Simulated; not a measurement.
Nb XV, configuration [Ar] 3d9 (the NIST ground configuration).

Method: Dirac Kohn-Sham, LDA (Slater exchange, VWN5 correlation), spin-unpolarised, spherical densities, point nucleus; open shells fill j = l - 1/2 first; computed with a radial shooting solver on a logarithmic mesh with Libxc functionals.

Energy parts (hartree):
part                       energy
total                 -3741.21352
kinetic                3873.92261
electron-nucleus      -8703.56987
Hartree                1192.71802
exchange-correlation   -104.28428

Orbitals (lengths in bohr, moments of r in powers of bohr):
orbital  occ.  eigenvalue (hartree)     <r^2>      <r^4>  small-component weight
1s1/2       2             -702.4048  0.001761  8.014e-06                2.23e-02
2s1/2       2             -108.7387   0.02938   0.001488                4.56e-03
2p1/2       2             -100.9133   0.02220  0.0009896                4.56e-03
2p3/2       4             -97.38955   0.02356   0.001101                4.42e-03
3s1/2       2             -27.54745    0.2168    0.07187                1.25e-03
3p1/2       2             -24.59511    0.2130    0.07275                1.20e-03
3p3/2       4             -23.99341    0.2224    0.07904                1.16e-03
3d3/2       4             -18.79873    0.2009    0.07464                1.06e-03
3d5/2       5             -18.68249    0.2036    0.07653                1.05e-03

The highest occupied level is 3d5/2 at -508.38 eV. For comparison, the ionisation energy in NIST's Atomic Spectra Database is 530 eV (theoretical). In exact Kohn-Sham theory the highest level is minus the ionisation energy, but local and semilocal functionals leave it too shallow, through self-interaction and a potential that decays too fast; potentials with the right tail come closer. The density falls to 0.001 e/bohr^3 at r = 1.38 bohr.

Beside tabulated values, note that spin-unpolarised runs miss the spin-polarisation part of the exchange energy of open shells.

Run time: the calculation behind this took 0.11 s of wall time on one thread (processor not recorded).
